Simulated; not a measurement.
Results of a calculation; reference values are marked as such.
Ts, configuration [Rn] 5f14 6d10 7s1 7p6 (a chosen configuration; the ground configuration is not known). Level of theory: Dirac Kohn-Sham, BLYP, spin-unpolarised, spherical densities, finite nucleus; Fermi nuclear charge, rms radius 6.13 fm (estimated from 0.836 A^(1/3) + 0.57 fm) (a radial shooting solver on a logarithmic mesh with Libxc functionals).

Radial electron density D(r) = 4 pi r^2 rho(r):

| r (bohr) | D(r) (e/bohr) |
|---|---|
| 0.001317 | 125.7 |
| 0.001546 | 141.9 |
| 0.001814 | 158.5 |
| 0.002129 | 175.0 |
| 0.002498 | 190.7 |
| 0.002932 | 204.6 |
| 0.00344 | 215.9 |
| 0.004037 | 223.5 |
| 0.004738 | 226.6 |
| 0.005515 | 224.9 |
| 0.006472 | 218.7 |
| 0.007595 | 208.9 |
| 0.008913 | 197.6 |
| 0.01046 | 188.0 |
| 0.01227 | 183.4 |
| 0.0144 | 186.4 |
| 0.0169 | 197.5 |
| 0.01984 | 214.1 |
| 0.02328 | 230.3 |
| 0.02732 | 238.9 |
| 0.03206 | 235.1 |
| 0.03762 | 220.8 |
| 0.04415 | 205.1 |
| 0.05181 | 200.7 |
| 0.0608 | 213.6 |
| 0.07135 | 235.3 |
| 0.08372 | 245.9 |
| 0.09825 | 231.1 |
| 0.1153 | 198.9 |
| 0.1353 | 176.0 |
| 0.1588 | 179.3 |
| 0.1863 | 193.8 |
| 0.2187 | 187.3 |
| 0.2566 | 150.1 |
| 0.3011 | 106.7 |
| 0.3534 | 84.95 |
| 0.4147 | 84.19 |
| 0.4866 | 83.64 |
| 0.5711 | 71.79 |
| 0.6702 | 54.27 |
| 0.7865 | 39.79 |
| 0.9156 | 30.61 |
| 1.074 | 23.53 |
| 1.261 | 17.43 |
| 1.48 | 12.25 |
| 1.736 | 8.365 |
| 2.038 | 5.715 |
| 2.391 | 3.926 |
| 2.806 | 2.642 |
| 3.293 | 1.672 |
| 3.864 | 0.9592 |
| 4.535 | 0.4831 |
| 5.322 | 0.2076 |
| 6.245 | 0.07369 |
| 7.329 | 0.02089 |
| 8.6 | 0.004591 |
| 10.09 | 0.0007547 |

D(r) has 5 maxima, at r = 0.00485, 0.0282, 0.0831, 0.195, 0.449 bohr, and minima at 0.0126, 0.0498, 0.143, 0.383 bohr, inside which lie 2.34, 10.40, 30.26, 63.86 electrons.

The run behind this needed 0.17 s on one thread (processor not recorded).
